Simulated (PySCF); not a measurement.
Compound: C7H12BrCl.
Atom-mapped SMILES: `[Cl:1][C@@H:2]1[CH2:3][CH2:4][CH2:5][C@H:6]([Br:7])[CH2:8][CH2:9]1` (hydrogens: H10 on C2; H11, H12 on C3; H13, H14 on C4; H15, H16 on C5; H17 on C6; H18, H19 on C8; H20, H21 on C9)

Computed, not measured: PySCF 2.14.0, PBE0-D3(BJ)/def2-SVP geometry optimisation, gas phase.

Question: List the bond lengths, angles and torsions at this level.

Answer: 
```csv
bond,length (pm)
Cl1–C2,180.7
C2–C3,152.3
C3–C4,152.7
C4–C5,152.6
C5–C6,152.3
C6–Br7,196.9
C6–C8,152.5
C8–C9,153.2
C2–C9,152.5
C2–H10,110.0
C3–H11,110.3
C3–H12,109.9
C4–H13,110.5
C4–H14,110.2
C5–H15,110.3
C5–H16,110.0
C6–H17,110.1
C8–H18,109.9
C8–H19,110.2
C9–H20,110.1
C9–H21,110.1
```

A selection of angles:
```csv
angle,degrees
Cl1–C2–C3,110.4
Cl1–C2–C9,107.8
Cl1–C2–H10,103.7
C3–C2–C9,116.0
C3–C2–H10,108.1
C9–C2–H10,110.0
C2–C3–C4,112.1
C2–C3–H11,110.3
C2–C3–H12,107.9
C4–C3–H11,111.5
C4–C3–H12,108.3
H11–C3–H12,106.4
C3–C4–C5,117.4
C3–C4–H13,108.2
C3–C4–H14,108.6
C5–C4–H13,109.2
C5–C4–H14,107.3
H13–C4–H14,105.5
C4–C5–C6,115.4
C4–C5–H15,110.0
C4–C5–H16,108.3
C6–C5–H15,107.6
C6–C5–H16,109.0
H15–C5–H16,106.2
C5–C6–Br7,107.8
C5–C6–C8,113.7
C5–C6–H17,111.2
Br7–C6–C8,108.9
Br7–C6–H17,103.4
C8–C6–H17,111.2
C6–C8–C9,116.0
C6–C8–H18,109.4
C6–C8–H19,107.6
C9–C8–H18,107.2
C9–C8–H19,110.4
H18–C8–H19,105.8
C8–C9–H20,110.0
C8–C9–H21,107.8
C2–C9–C8,116.7
C2–C9–H20,107.9
C2–C9–H21,108.0
H20–C9–H21,105.9
```

Torsions: Cl1–C2–C3–C4 151° (antiperiplanar); C2–C3–C4–C5 71° (synclinal); C3–C4–C5–C6 -54° (synclinal); C4–C5–C6–Br7 -170° (antiperiplanar); C5–C6–C8–C9 -85° (synclinal); C6–C8–C9–C2 39° (synclinal); Cl1–C2–C9–C8 163° (antiperiplanar).

Of the pairs four or more bonds apart, H10···H13 is among the closest relative to their van der Waals radii: 2.30 Å, 96 % of the sum of Bondi's values. The 7-membered ring C2–C3–C4–C5–C6–C8–C9 has internal angles of 112.1° to 117.4° (sum 808°, against 900° for a flat polygon); it is puckered, 0.31 Å rms from its mean plane, widest ring torsion 86°.

Point group: C1 (no symmetry element, even within 0.4 Å). PBE0-D3(BJ)/def2-SVP frequencies: not computed here. One conformer, not necessarily the lowest.

Cost: about 2.3 min of CPU time on one thread; the machine was shared, so the figure is rough. This is the geometry optimisation.
